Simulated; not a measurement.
Mn2+, configuration [Ne] 3s2 3p5 3d5 4d1 (not the ground configuration).

Calculated with a radial shooting solver on a logarithmic mesh with Libxc functionals: non-relativistic Kohn-Sham, r2SCAN, spin-polarised, spherical densities, point nucleus; open shells are filled with parallel spins first; meta-GGA in the generalised Kohn-Sham scheme.

Energy parts (eV):
part                      energy
total                 -31231.748
kinetic                31208.744
electron-nucleus      -73567.464
Hartree                12521.741
exchange-correlation   -1394.768

Orbitals (lengths in bohr, moments of r in powers of bohr; r(90%) holds 90 % of the orbital's charge):
orbital  occ.  eigenvalue (eV)      <r>       <r^4>  r(90%)
1s up       1        -6429.741  0.06157  0.00006618   0.110
1s down     1        -6429.116  0.06157  0.00006615   0.110
2s up       1        -772.9548   0.2821     0.01546   0.437
2s down     1        -769.3734   0.2812     0.01519   0.435
2p up       3        -665.6188   0.2483     0.01173   0.407
2p down     3        -662.4786   0.2474     0.01149   0.405
3s up       1        -119.8266   0.8477       1.086    1.26
3s down     1        -109.8197   0.8585       1.157    1.28
3p up       3         -88.3554   0.8860       1.430    1.35
3p down     2         -78.4518   0.9012       1.561    1.38
3d up       5         -37.6793    1.017       3.624    1.69
3d down     0         -28.1810    1.074       5.028    1.81
4d up       1          -9.9754    4.070       533.9    5.98

The highest occupied level is 4d up at -9.975 eV. The configuration is held as typed, so some empty levels lie below it. Virial ratio -V/T = 2.00074. The electron density at the nucleus is 1.056e+04 e/bohr^3. The density falls to 0.001 e/bohr^3 at r = 4.47 bohr.

Timing: the calculation behind this needed 0.11 s of wall time on one thread (processor not recorded).
